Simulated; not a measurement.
Values are calculated unless marked as measured or tabulated.
Problem. Spin polarisation of the 5d5 shell in Re+. Start: [Xe] 4f14 5d(up 2.5, down 2.5) 6s(up 0.5, down 0.5); electrons of 5d are moved from spin down to spin up, other shells keep equal spins. Level of theory: scalar-relativistic Kohn-Sham, PBEsol, spin-polarised, spherical densities, point nucleus (a radial shooting solver on a logarithmic mesh with Libxc functionals). Estimate the energy gained and the exchange splitting at a moment of 5 Bohr magnetons.

Solution. At moment 5 the spin-polarisation energy is -4.000 eV and the 5d exchange splitting 3.247 eV, that is 0.649 eV per Bohr magneton; E = -I m^2/4 would give I = 0.640 eV.

Two timed runs behind this took 0.43 s of wall time each, on one thread (processor not recorded).
